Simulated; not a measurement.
Task: All-electron atom: the hassium ion Hs2+ in [Rn] 5f14 6d4.25 7s1 7p0.75 (fractional occupations, a model configuration). Calculated with a radial shooting solver on a logarithmic mesh with Libxc functionals: scalar-relativistic Kohn-Sham, PBE, spin-unpolarised, spherical densities, finite nucleus; Fermi nuclear charge, rms radius 5.97 fm (estimated from 0.836 A^(1/3) + 0.57 fm). Some entries of the table are withheld. Estimate them.

orbital  occ.  eigenvalue (eV)  r(max) (bohr)  <r> (bohr)
1s          2        -174147.5       0.005804     0.01051
2s          2        -34839.63        0.03683     0.04408
2p          6        -26850.70        0.03347     0.04359
3s          2        -9252.395         0.1060      0.1147
3p          6        -7108.288         0.1133      0.1231
3d         10        -5701.766            (1)      0.1133
4s          2        -2598.001         0.2348      0.2449
4p          6        -1902.982         0.2598      0.2720
4d         10        -1367.162         0.2623      0.2808
4f         14        -854.4338         0.2220      0.2679
5s          2        -660.4816         0.4707      0.4875
5p          6        -432.0540         0.5347      0.5601
5d         10        -240.8512         0.5903      0.6368
6s          2              (2)         0.9525       1.023
6p          6         -69.2412          1.157       1.281
5f         14         -65.4994         0.6694      0.7996
7s          1         -25.3873          2.204       2.452
6d       4.25         -25.2397          1.541       1.848
7p       0.75         -15.0557          2.950       3.311

Result: 
(1) 3d r(max) (bohr): 0.09360
(2) 6s eigenvalue (eV): -127.0998

The run behind this took 0.25 s of wall time on one thread (processor not recorded).
